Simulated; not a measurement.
Results of a calculation; reference values are marked as such.
Ionisation of neutral hassium, [Rn] 5f14 6d6 7s2, to Hs+, [Rn] 5f14 6d5 7s2, under several functionals. Scalar-relativistic Kohn-Sham, spin-unpolarised, spherical densities, finite nucleus; a radial shooting solver on a logarithmic mesh with Libxc functionals. The NIST Atomic Spectra Database gives 7.6 eV (semi-empirical). Rank these functionals by the error of their Delta-SCF ionisation energy: LDA (Slater exchange, VWN5 correlation); XLYP; TASK exchange with Perdew-Wang LDA correlation; r2SCAN; Wu-Cohen GGA; BP86.

Answer. From best to worst: XLYP 9.402 eV (+1.802); Wu-Cohen GGA 9.576 eV (+1.976); TASK exchange with Perdew-Wang LDA correlation 9.609 eV (+2.009); r2SCAN 9.663 eV (+2.063); BP86 9.666 eV (+2.066); LDA (Slater exchange, VWN5 correlation) 9.775 eV (+2.175). Spin polarisation and multiplet splitting are left out, so open shells lie too high by an amount that depends on their filling. Spin-orbit splitting is averaged out at the scalar-relativistic level.

Beside tabulated values, note that spin-unpolarised runs miss the spin-polarisation part of the exchange energy of open shells, and scalar-relativistic runs lack spin-orbit coupling.

Run times: 12 timed runs behind this took 0.22 to 0.26 s of wall time each (median 0.25 s), on one thread (processor not recorded).
